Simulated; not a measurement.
Results of a calculation; reference values are marked as such.
Task: All-electron atom: Bk3+ in [Rn] 5f7 6d1 (not the ground configuration). Code: a radial shooting solver on a logarithmic mesh with Libxc functionals. Model: scalar-relativistic Kohn-Sham, r2SCAN, spin-unpolarised, spherical densities, finite nucleus; meta-GGA in the generalised Kohn-Sham scheme; Fermi nuclear charge, rms radius 5.82 fm (estimated from 0.836 A^(1/3) + 0.57 fm). Some entries of the table are withheld. Estimate them.

orbital,occ.,eigenvalue (hartree),<r> (bohr),<r^2> (bohr^2)
1s,2,-4859.615,0.01260,0.0002247
2s,2,-930.0174,0.05283,0.003331
2p,6,-757.9019,0.04999,0.003069
3s,2,-240.3356,0.1364,(1)
3p,6,-193.0004,(2),0.02339
3d,10,-155.0712,0.1295,0.01960
4s,2,-64.38009,0.2937,0.09730
4p,6,-48.90286,0.3184,0.1151
4d,10,-34.38922,0.3296,0.1249
4f,14,-19.46017,(3),0.1203
5s,2,-15.63640,0.6026,(4)
5p,6,-10.74297,0.6793,0.5175
5d,10,-5.83008,0.7855,0.7002
6s,2,-3.20465,1.307,1.905
6p,6,-1.99186,1.594,2.845
5f,7,(5),1.123,1.510
6d,1,-0.89798,(6),5.898

Result: 
(1) 3s <r^2> (bohr^2): 0.02133
(2) 3p <r> (bohr): 0.1419
(3) 4f <r> (bohr): 0.3215
(4) 5s <r^2> (bohr^2): 0.4056
(5) 5f eigenvalue (hartree): -1.32519
(6) 6d <r> (bohr): 2.278

Time and hardware: the calculation behind this took 0.16 s of wall time on one thread (processor not recorded).
